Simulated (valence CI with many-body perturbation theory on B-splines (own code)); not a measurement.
Results of a calculation; reference values are marked as such.
## Ladder of approximations for Bh¹⁰²⁺

Method: configuration interaction combined with many-body perturbation theory (CI+MBPT): three valence electrons over a frozen Dirac-Fock core [He], a basis of 11 s, 11 p, 9 d, 7 f, 5 g, 2 h, 1 i functions for each j, with the one-electron correlation potential Σ1, the two-electron term Σ2, the three-electron term Σ3, Breit, model QED; selected CI, second order for the rest (own B-spline code, finite nucleus).

No measured spectrum was set against this ion. As an estimate, large intervals hold to a few tenths of a per cent, small ones and those within an open d or f shell to about a per cent.

Each rung adds one term. CI alone is the Dirac-Coulomb CI over the frozen core; QED comes last and gives the full result, which names the levels. Energies are above (2s^2 2p1/2) J=1/2 on the same rung, in eV.

Levels are named by their leading jj configuration (3d3/2^4 stands for four electrons in 3d with j = 3/2), which in mixed levels can hold well under half, so a name can repeat and another be missing. Letters in brackets count levels of one name in rising energy.

| Level | CI alone | + Σ1 | + Σ2 | + Σ3 | + Breit | Full |
| --- | --- | --- | --- | --- | --- | --- |
| (2s 2p1/2^2) J=1/2 | 496 | 495 | 494 | 494 | 581 | 512 |
| (2s^2 2p3/2) J=3/2 | 8986 | 8987 | 8987 | 8987 | 8885 | 8882 |
| (2s 2p1/2 2p3/2) J=3/2 [a] | 9328 | 9328 | 9327 | 9327 | 9298 | 9226 |
| (2s 2p1/2 2p3/2) J=5/2 | 9406 | 9406 | 9405 | 9405 | 9336 | 9264 |
| (2s 2p1/2 2p3/2) J=3/2 [b] | 9521 | 9521 | 9521 | 9520 | 9475 | 9404 |
| (2s 2p1/2 2p3/2) J=1/2 | 9509 | 9509 | 9509 | 9509 | 9480 | 9409 |
| (2p1/2^2 2p3/2) J=3/2 | 10014 | 10013 | 10012 | 10012 | 10059 | 9919 |
| (2s 2p3/2^2) J=5/2 | 18362 | 18363 | 18363 | 18363 | 18209 | 18136 |
| (2s 2p3/2^2) J=1/2 | 18516 | 18517 | 18517 | 18516 | 18400 | 18326 |
| (2s 2p3/2^2) J=3/2 | 18537 | 18538 | 18538 | 18538 | 18402 | 18329 |
| (2p1/2 2p3/2^2) J=3/2 | 18916 | 18916 | 18915 | 18915 | 18850 | 18707 |
| (2p1/2 2p3/2^2) J=5/2 | 18962 | 18962 | 18961 | 18961 | 18863 | 18720 |
| (2p1/2 2p3/2^2) J=1/2 | 19028 | 19028 | 19027 | 19027 | 18972 | 18829 |
| (2s^2 3s) J=1/2 | 27213 | 27214 | 27214 | 27214 | 27097 | 27102 |
| (2s^2 3p1/2) J=1/2 | 27369 | 27370 | 27369 | 27369 | 27273 | 27257 |
| (2s 2p1/2 3s) J=1/2 [a] | 27536 | 27536 | 27536 | 27536 | 27489 | 27427 |
| (2s 2p1/2 3s) J=3/2 | 27592 | 27592 | 27592 | 27592 | 27521 | 27459 |
| (2s 2p1/2 3s) J=1/2 [b] | 27651 | 27651 | 27651 | 27650 | 27592 | 27530 |
| (2s 2p1/2 3p1/2) J=1/2 [a] | 27662 | 27662 | 27661 | 27661 | 27635 | 27552 |

Question: How does the ionisation energy move along the ladder, and which term matters most?

Answer: CI alone 47025, + Σ1 47027, + Σ2 47026, + Σ3 47026, + Breit 46890, + QED 46871 eV. The largest step is Breit, -136 eV. NIST lists 46900 ± 500 eV (theoretical).

Cost: the calculation behind this took 2 min of wall time on one thread of Arm Neoverse V1. The host was shared with other jobs, which can slow a run.
